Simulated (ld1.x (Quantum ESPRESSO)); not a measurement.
copper (Cu) ultrasoft: all-electron and pseudo phase curves

Cu, ultrasoft, made with ld1.x (Quantum ESPRESSO) 7.5 (PBE, scalar-relativistic). Core [Ar], reference 3d10 4s1 4p0. Waves: 4s (bound): rcut 1.90, rcutus 2.40 bohr; 4s channel at 4 Ry: rcut 1.90, rcutus 2.40 bohr; 4p (bound, empty): rcut 3.00, rcutus 3.80 bohr; 4p channel at 1.05 Ry: rcut 3.00, rcutus 3.80 bohr; 3d (bound): rcut 0.90, rcutus 1.10 bohr; 3d channel at 0.45 Ry: rcut 0.90, rcutus 1.10 bohr. Local part: all-electron potential smoothed inside 0.85 bohr (lloc = -1). Core correction: a·sin(br)/r model core inside 1.00 bohr. Augmentation charge: PSQ, inside the norm-conserving radii.

The phase is arctan(r·u′/u) with u = r·R(r), unwrapped; energies in Ry, scanned from -2 to 5 Ry. A pole is an energy at which the radial function vanishes at the test radius. The pseudo phase is shifted by a multiple of π to meet the all-electron one at the reference energy, and phase errors are pseudo minus all-electron; the curves can meet again beyond the range given. Levels narrower than the energy grid can be missing from the lists of poles. n/a: not evaluated, since a narrow level or a reset projector energy made the automatic matching unsafe.

```
channel  radius (bohr)  reference energy (Ry)  poles, all-electron  poles, pseudo  unbroken range about the reference energy with phases within 0.05 rad  phase error 1 Ry above the reference energy (rad)
      s           4.11                  -0.34          -0.11, 2.44    -0.11, 2.44                                                        the whole range                                             +0.002
      p           4.11                  -0.05           0.46, 3.10     0.46, 4.56                                                              below 1.5                                             +0.000
      d           4.11                  -0.37           1.47, 4.34     1.47, 4.34                                                                    n/a                                                n/a
```

The ghost test of this file was not conclusive. Its overlap operator is not positive definite in a basis up to 400 Ry (lowest eigenvalue s -0.47, p -0.48), so the file is unfit for use: the generalised eigenproblem breaks down once the basis is large enough, and its test numbers describe a broken file.

Phases in the p channel:

```
E (Ry)  all-electron  pseudo
 -2.00         1.393   1.393
 -1.52         1.363   1.364
 -1.04         1.312   1.313
 -0.56         1.185   1.186
 -0.08         0.057   0.057
  0.40        -1.534  -1.534
  0.88        -1.760  -1.760
  1.36        -2.218  -2.207
  1.84        -4.218  -4.119
  2.32        -4.570  -4.504
  2.80        -4.673  -4.601
  3.28        -4.734  -4.647
  3.76        -4.793  -4.676
  4.24        -4.881  -4.699
  4.72        -5.159  -4.719
```

Cost: the run behind this took 1.7 s (wall time) on one thread (processor not recorded).
